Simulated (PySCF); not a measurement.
Input for PySCF:
```python
from pyscf import gto, scf

mol = gto.M(
    atom='''
F    -1.31551725   -0.40462820    0.01044998
Si   -0.01740213    0.44992730    0.03735713
F     1.34258723   -0.29525872   -0.06856107
''',
    basis='def2-svpd',
    charge=1,
    spin=1,
    verbose=4,
)

mf = scf.UHF(mol)
mf.kernel()
```

What does this run give for the nuclear repulsion energy, HOMO energy, Mulliken (on the basis functions themselves) charges in atom order, <S^2>, total energy, number of basis functions?


nuclear repulsion energy: 101.8964 Eh
HOMO energy: -21.13 eV
Mulliken (on the basis functions themselves) charges in atom order: F1 -0.59, Si2 2.18, F3 -0.59
<S^2>: 0.754
total energy: -487.292811 Ha
number of basis functions: 70

These values belong to the state on which the SCF converged, which isn't shown to be the lowest.
